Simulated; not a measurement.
Results of a calculation; reference values are marked as such.
Kinetic energies: the exact non-interacting value of the Kohn-Sham orbitals and orbital-free approximations, in hartree. Species: Re2+ [Xe] 4f14 5d5; O+ [He] 2s2 2p3; Lr2+ [Rn] 5f14 7s1; C2+ [He] 2s2; La3+ [Xe]. Level of theory: non-relativistic Kohn-Sham, exchange-only PBE, spin-polarised, spherical densities, point nucleus (a radial shooting solver on a logarithmic mesh with Libxc functionals). Every spin shell is full or empty, so the densities are truly spherical. Functionals are evaluated on that one density, not self-consistently.

functional         Re2+       O+     Lr2+      C2+     La3+
exact           15783.0  74.3108  33555.7  36.3654  8219.01
Thomas-Fermi      15034   67.670    32132   32.548   7796.7
von Weizsacker   5714.9   58.438    10906   32.968   3274.2
TF + vW           20748   126.11    43039   65.516    11071
TF + vW/9         15669   74.163    33344   36.211   8160.5
TF + vW/5         16177   79.358    34313   39.142   8451.6
LC94              15781   74.404    33570   36.218   8221.1
APBEK             15785   74.464    33574   36.227   8224.8
revAPBEK          15808   74.916    33615   36.514   8238.4
Pearson           15643   72.094    33301   34.705   8143.2
LKT               18354   106.52    38415   55.192   9716.4
PG1               17787   101.48    37334   52.539   9392.1
DePristo-Kress    15747   73.850    33490   35.711   8206.5
Ernzerhof         15703   75.191    33405   36.930   8181.7

Time and hardware: 5 timed runs behind this took 0.05 to 0.25 s of wall time each (median 0.15 s), on one thread (processor not recorded).
